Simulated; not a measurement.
Species: W4+. Configuration: [Xe] 4f14 5d2 (the NIST ground configuration).

All-electron calculation, Dirac Kohn-Sham, PW91, spin-unpolarised, spherical densities, point nucleus; open shells are shared between the two j in proportion to 2j + 1. Program: a radial shooting solver on a logarithmic mesh with Libxc functionals.

Energy parts (hartree):
part                       energy
total                 -16164.3012
kinetic                18216.6386
electron-nucleus      -40268.1258
Hartree                 6212.6516
exchange-correlation    -325.4656

Orbitals (lengths in bohr, moments of r in powers of bohr):
[
 {"orbital": "1s1/2", "occ.": "2", "eigenvalue (hartree)": "-2552.228", "<r^2>": "0.0004628"},
 {"orbital": "2s1/2", "occ.": "2", "eigenvalue (hartree)": "-441.5368", "<r^2>": "0.007060"},
 {"orbital": "2p1/2", "occ.": "2", "eigenvalue (hartree)": "-422.2789", "<r^2>": "0.005041"},
 {"orbital": "2p3/2", "occ.": "4", "eigenvalue (hartree)": "-372.5469", "<r^2>": "0.006242"},
 {"orbital": "3s1/2", "occ.": "2", "eigenvalue (hartree)": "-102.9125", "<r^2>": "0.04612"},
 {"orbital": "3p1/2", "occ.": "2", "eigenvalue (hartree)": "-94.34255", "<r^2>": "0.04232"},
 {"orbital": "3p3/2", "occ.": "4", "eigenvalue (hartree)": "-83.58845", "<r^2>": "0.04891"},
 {"orbital": "3d3/2", "occ.": "4", "eigenvalue (hartree)": "-69.17027", "<r^2>": "0.03791"},
 {"orbital": "3d5/2", "occ.": "6", "eigenvalue (hartree)": "-66.83183", "<r^2>": "0.03972"},
 {"orbital": "4s1/2", "occ.": "2", "eigenvalue (hartree)": "-22.49911", "<r^2>": "0.2282"},
 {"orbital": "4p1/2", "occ.": "2", "eigenvalue (hartree)": "-18.94608", "<r^2>": "0.2354"},
 {"orbital": "4p3/2", "occ.": "4", "eigenvalue (hartree)": "-16.45328", "<r^2>": "0.2709"},
 {"orbital": "4d3/2", "occ.": "4", "eigenvalue (hartree)": "-10.62117", "<r^2>": "0.2955"},
 {"orbital": "4d5/2", "occ.": "6", "eigenvalue (hartree)": "-10.16195", "<r^2>": "0.3088"},
 {"orbital": "5s1/2", "occ.": "2", "eigenvalue (hartree)": "-4.48399", "<r^2>": "1.259"},
 {"orbital": "5p1/2", "occ.": "2", "eigenvalue (hartree)": "-3.41863", "<r^2>": "1.512"},
 {"orbital": "5p3/2", "occ.": "4", "eigenvalue (hartree)": "-3.04244", "<r^2>": "1.763"},
 {"orbital": "4f5/2", "occ.": "6", "eigenvalue (hartree)": "-2.86409", "<r^2>": "0.4498"},
 {"orbital": "4f7/2", "occ.": "8", "eigenvalue (hartree)": "-2.78153", "<r^2>": "0.4643"},
 {"orbital": "5d3/2", "occ.": "0.8", "eigenvalue (hartree)": "-1.62446", "<r^2>": "3.095"},
 {"orbital": "5d5/2", "occ.": "1.2", "eigenvalue (hartree)": "-1.58454", "<r^2>": "3.240"}
]

The highest occupied level is 5d5/2 at -43.118 eV. For comparison, the ionisation energy in NIST's Atomic Spectra Database is 51.6 eV (semi-empirical). In exact Kohn-Sham theory the highest level is minus the ionisation energy, but local and semilocal functionals leave it too shallow, through self-interaction and a potential that decays too fast; potentials with the right tail come closer. Summed over all electrons, <r^2> = 31.23 bohr^2, which gives a Langevin (diamagnetic) susceptibility term of -24.7 x 10^-6 cm^3/mol.

Beside tabulated values, note that spin-unpolarised runs miss the spin-polarisation part of the exchange energy of open shells.

The calculation behind this took 0.17 s on one thread (processor not recorded).
